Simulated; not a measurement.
Np, configuration [Rn] 5f4 6d1.5 7s1.5 (fractional occupations, a model configuration). Method: Dirac Kohn-Sham, PBEsol, spin-unpolarised, spherical densities, point nucleus; open shells fill j = l - 1/2 first; computed with a radial shooting solver on a logarithmic mesh with Libxc functionals.

Spin-orbit splittings of the eigenvalues, e(l+1/2) - e(l-1/2), with zeta = 2 splitting/(2l+1) and mean radii in bohr:

shell  occ.  splitting (eV)  zeta (eV)  <r> j=l-1/2  <r> j=l+1/2
2p        6            4040       2693      0.04494      0.05531
3p        6           933.5      622.4       0.1359       0.1546
3d       10           188.2      75.27       0.1332       0.1387
4p        6           244.8      163.2       0.3126       0.3495
4d       10           44.85      17.94       0.3457       0.3567
4f       14           11.80      3.371       0.3449       0.3503
5p        6           58.83      39.22       0.6789       0.7583
5d       10           8.741      3.496       0.8469       0.8750
5f        4          0.9471     0.2706        1.412        1.468
6p        6           9.530      6.353        1.614        1.864
6d      1.5          0.4793     0.1917        3.219        3.484

Timing: the calculation behind this needed 0.33 s of wall time on one thread (processor not recorded).
